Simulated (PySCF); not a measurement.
The PySCF input for (CH3)3Si–SeH with one C–H bond (C1–H8) stretched to 2.4 times its length. The SCF reference is closed-shell RHF, which describes such a half-broken bond poorly:
```python
from pyscf import gto, scf, mcscf
import numpy

mol = gto.Mole()
mol.atom = '''
    C    -0.91577784    1.45592390    1.56361304
    Si   -0.79724361   -0.00837680    0.34798913
    C    -0.94461819   -1.68726690    1.22822485
    C    -2.05188082    0.17261021   -1.07644327
    Se    1.35461985   -0.01777519   -0.57478349
    H    -1.88097500    1.47252831    2.05928850
    H    -0.78860128    2.40513315    1.05101038
    H     0.92695010    1.29676298    3.39992799
    H    -0.82674607   -2.50561384    0.52382635
    H    -1.91083568   -1.79541645    1.70993326
    H    -0.17619862   -1.79440954    1.98841596
    H    -3.07054216    0.12427704   -0.70560708
    H    -1.92980270    1.12143168   -1.59100625
    H    -1.92498691   -0.61832170   -1.80969486
    H     1.23465964    1.27481277   -1.17648737
'''
mol.basis = 'sto-3g'
mol.verbose = 4
mol.build()

mf = scf.RHF(mol)
mf.kernel()
mc = mcscf.CASSCF(mf, 7, 8)
mc.fix_spin_(ss=0.0)
mc.kernel()
occ = numpy.linalg.eigvalsh(mc.fcisolver.make_rdm1(mc.ci, mc.ncas, mc.nelecas))[::-1]
ss = mc.fcisolver.spin_square(mc.ci, mc.ncas, mc.nelecas)[0]
print('natural occupations', occ.round(4), ' <S^2>', round(ss, 4))
```

Question: What SCF-reference HOMO-LUMO gap does CASSCF(8,7)/STO-3G in PySCF give?

Answer: 8.06 eV

Question: Estimate the SCF-reference Mulliken (on the basis functions themselves) charges in atom order that CASSCF(8,7)/STO-3G returns for this input.

Answer: C1 -0.25, Si2 0.80, C3 -0.36, C4 -0.36, Se5 -0.20, H6 0.05, H7 0.05, H8 -0.06, H9 0.06, H10 0.05, H11 0.07, H12 0.06, H13 0.06, H14 0.07, H15 -0.03

Question: Predict the nuclear repulsion energy from CASSCF(8,7)/STO-3G.

Answer: 422.8055 Eh

Question: Estimate the SCF-reference HOMO energy that CASSCF(8,7)/STO-3G returns for this input.

Answer: -5.58 eV

Question: Give the SCF-reference dipole moment at the level CASSCF(8,7)/STO-3G.

Answer: 3.24 D

Question: What number of basis functions does CASSCF(8,7)/STO-3G give?

Answer: 52
